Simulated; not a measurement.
Values are calculated unless marked as measured or tabulated.
Ionisation ladder of strontium, from Sr XXII to Sr XXVII. Each ion is in the ground configuration listed by NIST, and IE = E(next ion) - E(this ion). Code: a radial shooting solver on a logarithmic mesh with Libxc functionals. Model: Dirac Kohn-Sham, LDA (Slater exchange, Perdew-Wang correlation), spin-unpolarised, spherical densities, point nucleus; open shells fill j = l - 1/2 first.

species   configuration  E (hartree)  IE, Delta-SCF (eV)  IE, NIST (eV)       kind  error (eV)
Sr XXII    [Ne] 3s2 3p5  -2912.54524              986.58            982  semi-emp.        +4.5
Sr XXIII   [Ne] 3s2 3p4  -2876.28909              1040.1           1038  semi-emp.        +2.1
Sr XXIV    [Ne] 3s2 3p3  -2838.06663              1094.2           1105  semi-emp.       -10.8
Sr XXV     [Ne] 3s2 3p2  -2797.85395              1165.5           1165  semi-emp.        +0.5
Sr XXVI    [Ne] 3s2 3p1  -2755.02169              1221.5           1211  semi-emp.       +10.5
Sr XXVII       [Ne] 3s2  -2710.13382              1335.5           1333  semi-emp.        +2.1

Reference values: NIST Atomic Spectra Database (exp. = measured, semi-emp. = semi-empirical, theory = theoretical value adopted there). Errors are taken from the NIST values before rounding. The ionisation energy per charge of the ion left behind rises most, in proportion, at Sr XXVII ([Ne] 3s2), from 46.979 to 49.461 eV. Against the entries that are not theoretical the mean signed error is +0.1 % and the largest -1.0 %. Spin polarisation and multiplet splitting are left out, so open shells lie too high by an amount that depends on their filling.

Beside tabulated values, note that spin-unpolarised runs miss the spin-polarisation part of the exchange energy of open shells.

Time and hardware: 7 timed runs behind this needed 0.05 to 4.4 s of wall time each (median 0.06 s), on one thread (processor not recorded).
